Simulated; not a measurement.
C$_{2}$H$_{6}$O$_{2}$Si, SMILES `COC(=O)[SiH3]`. Total charge 0; spin multiplicity 1.

```xyz
11

C     1.3341   -1.4175   -0.5937
O     0.7314   -0.1287   -0.4560
C    -0.3948   -0.0930    0.2690
O    -0.8877   -1.0645    0.7797
Si   -1.1586    1.6610    0.4318
H     1.5994   -1.8209    0.3843
H     2.2239   -1.2648   -1.1996
H     0.6484   -2.1088   -1.0851
H    -0.3916    2.6658   -0.3425
H    -2.5527    1.5711   -0.0630
H    -1.1518    2.0002    1.8750
```

(1) What are the harmonic wavenumbers in cm⁻¹ at PBE0-D4/def2-TZVP (finite differences of forces, unscaled)? (Best estimate.)

(2) Is this a minimum?

(3) Give the ideal-gas thermochemistry at 298.15 K and 1 bar (rigid rotor, harmonic oscillator; point group Cs, symmetry number 1).

Results:

(1) Computed: 28, 136, 160, 182, 324, 427, 478, 623, 729, 821, 899, 935, 940, 1005, 1169, 1194, 1235, 1460, 1477, 1490, 1783, 2244, 2257, 2259, 3069, 3148, 3183.

(2) Yes, all 27 modes are real.

(3) Zero-point energy 201.3 kJ/mol; H(298) − E = 222.4 kJ/mol; entropy 351.0 J/(mol·K), of which translation 165.0, rotation 110.6, vibration 75.5; G(298) − E = 117.7 kJ/mol. Modes under 100 cm⁻¹ are hindered rotations or soft bends, so the harmonic entropy is rough.

Wall times of runs on this molecule (11 atoms): PBE0-D4/def2-TZVP relaxation, 12 s; PBE0-D4/def2-TZVP vibrational analysis, 76 s. They ran on 4 threads of Intel Xeon 6975P-C. The hosts were shared with other jobs. The program was a development build.
